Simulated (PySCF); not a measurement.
Calculation: PBE0-D3(BJ)/def2-TZVP // PBE0-D3(BJ)/def2-SVP in PySCF. Isolated molecules, 0 K electronic values unless said otherwise. One relaxed conformer stands for a flexible species; it need not be the lowest. 

Reference species: [Ga(H)3(S(CH3)2)] (neutral, multiplicity 1).

```yaml
S1 oscillator strength: 0.002
HOMO: -7.63 eV
```

Changed species: [Ga(H)3(NCH)] (adduct with NCH; the reference has adduct with S(CH3)2).

### Question
Give the shifts of the S1 oscillator strength and HOMO.

### Answer
the S1 oscillator strength is nearly the same; the HOMO increases by 0.05 eV, to -7.58 eV.
